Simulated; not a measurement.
Am IV, 92 electrons, occupied as [Rn] 5f6. All-electron calculation, Dirac Kohn-Sham, PBE, spin-unpolarised, spherical densities, finite nucleus; open shells fill j = l - 1/2 first; Fermi nuclear charge, rms radius 5.9048 fm. Program: a radial shooting solver on a logarithmic mesh with Libxc functionals.

Unscreened Slater integrals over Kohn-Sham orbitals (cm^-1). Large and small components are both included. Empty in this configuration: 5f7/2.

integral          value
F0(5f5/2,5f5/2)  161800
F2(5f5/2,5f5/2)   79933
F4(5f5/2,5f5/2)   51952
F0(5f5/2,6p3/2)  127710
F2(5f5/2,6p3/2)   56088
G2(5f5/2,6p3/2)   36415
G4(5f5/2,6p3/2)   26987
F0(5f5/2,6p1/2)  140700
G2(5f5/2,6p1/2)   49318
F0(5f5/2,6s1/2)  150060
G3(5f5/2,6s1/2)   47882
F0(5f5/2,5f7/2)  159700
F2(5f5/2,5f7/2)   78793
F4(5f5/2,5f7/2)   51168
G2(5f5/2,5f7/2)   78695
G4(5f5/2,5f7/2)   51117
G6(5f5/2,5f7/2)   37419
F0(6p3/2,6p3/2)  112950
F2(6p3/2,6p3/2)   62011
F0(6p3/2,6p1/2)  120110
G2(6p3/2,6p1/2)   61639
F0(6p3/2,6s1/2)  124690
G1(6p3/2,6s1/2)   73347
F0(6p3/2,5f7/2)  126790
F2(6p3/2,5f7/2)   56501
G2(6p3/2,5f7/2)   37765
G4(6p3/2,5f7/2)   27819
F0(6p1/2,6p1/2)  129580
F0(6p1/2,6s1/2)  135870
G1(6p1/2,6s1/2)   93578
F0(6p1/2,5f7/2)  139440
G4(6p1/2,5f7/2)   36294
F0(6s1/2,6s1/2)  143470
F0(6s1/2,5f7/2)  148530
G3(6s1/2,5f7/2)   48432
F0(5f7/2,5f7/2)  157670
F2(5f7/2,5f7/2)   77749
F4(5f7/2,5f7/2)   50463
F6(5f7/2,5f7/2)   36927

Cost: the calculation behind this needed 0.17 s of wall time on one thread (processor not recorded).
